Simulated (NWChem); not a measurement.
System: C2H9BO; SMILES of its parts CBC.O

```xyz
13

B      0.1366    -0.1141    -0.4924
H     -0.0197    -0.0068    -1.7104
C      1.3484     0.7494     0.1215
H      1.3888     1.8073    -0.2242
H      2.3096     0.2960    -0.2060
H      1.3810     0.7538     1.2360
C     -0.1038    -1.5772     0.1138
H      0.7306    -2.2376    -0.2083
H     -1.0394    -2.0584    -0.2403
H     -0.1005    -1.6089     1.2282
O     -1.3035     0.7676     0.0438
H     -1.1237     1.6992    -0.1973
H     -1.2496     0.7520     1.0222
```
Atoms are numbered in this order, from 1.

Results from NWChem. Pople sets run with spherical d functions. All runs use the structure optimised with PBE-D3(BJ)/def2-SVP. Level r2SCAN/6-31G*: energy and gradient on several grids; changes count from the extra-fine grid, which is no exact limit either.

Problem. Which is the coarsest grid (coarse; fine; xfine; medium; xcoarse) from which on the energy stays within 50 μHa and each gradient component within 100 μHa/bohr of xfine?

Solution. fine.
```csv
grid,size of the energy change (μHa),largest change of a gradient component (μHa/bohr),"time, medium = 1 (rough)"
xcoarse,900,4000,about 1
coarse,300,300,about 1
medium,200,90,about 1
fine,20,< 30,about 1
xfine,< 10,< 30,3
```
